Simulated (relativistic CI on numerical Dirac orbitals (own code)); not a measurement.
Calculated at this level of theory: Dirac-Coulomb-Breit CI, separate exchange-only KLI orbitals for each configuration, model QED, unscaled Slater integrals (own radial code, finite nucleus).

CI space (outside the closed core [Kr] 4d10 4f14): 5s2.5p6.5d2, 5s2.5p6.5d.5f, 5s2.5p5.5d3, 5s2.5p6.5d.5g, 5s2.5p6.5d.6s, 5s2.5p5.5d2.5f, 5s.5p6.5d3, 5s2.5p6.5f.6s, 5s2.5p6.5d.6p, 5s2.5p5.5d2.5g, 5s.5p6.5d2.5f, 5s2.5p6.5f.5g, 5s2.5p6.6s.6p, 5s2.5p6.5d.6d, 5s2.5p5.5d2.6s, 5s.5p6.5d2.5g, 5s2.5p6.5g.6p, 5s2.5p6.5d.6f, 5s2.5p5.5d2.6p, 5s2.5p6.5d.7s, 5s2.5p6.5f2, 5s2.5p5.5f3, 5s2.5p6.5g2, 5s2.5p5.5f.5g2, 5s2.5p6.6s2, 5s2.5p5.5f.6s2, 5p6.5d4, 5p5.5d5, 5p5.5d4.5f, 5s2.5p6.5f.6p, 5s2.5p5.5f2.6p, 5s2.5p6.5g.6s, 5s2.5p5.5f.5g.6s, 5s2.5p6.6p2, 5s2.5p5.5f.6p2. Double excitations out of closed p, d and f shells are left out; levels of such configurations are missing from the list, as are those of other unlisted configurations, and high levels can miss mixing partners. These lack a partner that the ground configuration has and come out too high: 5s2.5p5.5d2.5g, 5s.5p6.5d2.5f, 5s2.5p5.5d2.6s, 5s.5p6.5d2.5g, 5s2.5p5.5d2.6p.

At this charge energies of transitions that change n are usually good to better than 1 %, and those within a shell (Δn = 0) to a few per cent. Terms inside the open d or f shell come out 10 to 20 % too wide with unscaled integrals.

Outline of the computed level scheme of Sg XXXVII. Lowest level of each configuration: 5s2.5p6.5d2 3F_2 at 0.000 eV; 5s2.5p5.5d3 3D°_2 at 146.785 eV.

Some strong electric-dipole decays among the lowest 45 levels: 5s2.5p5.5d3 3D°_1 → 5s2.5p6.5d2 3F_2 (9.3e+11 s⁻¹); 5s2.5p5.5d3 3F°_2 → 5s2.5p6.5d2 3F_2 (7.0e+11 s⁻¹); 5s2.5p5.5d3 3D°_1 → 5s2.5p6.5d2 3F_2 (4.4e+11 s⁻¹); 5s2.5p5.5d3 3G°_3 → 5s2.5p6.5d2 3F_2 (3.9e+11 s⁻¹); 5s2.5p5.5d3 3D°_1 → 5s2.5p6.5d2 3P_0 (3.0e+11 s⁻¹); 5s2.5p5.5d3 3D°_1 → 5s2.5p6.5d2 3P_0 (2.5e+11 s⁻¹); 5s2.5p5.5d3 3D°_3 → 5s2.5p6.5d2 3F_2 (3.6e+10 s⁻¹); 5s2.5p5.5d3 5D°_3 → 5s2.5p6.5d2 3P_2 (2.0e+10 s⁻¹).

LS names give the leading component of a level, which can be under half, so a name can repeat, a term be missing and a line seem to break the LS rules.

Timing: the run behind this took 14 s on one thread of Intel Xeon Platinum 8259CL (Skylake/Cascade Lake). The host was shared with other jobs.
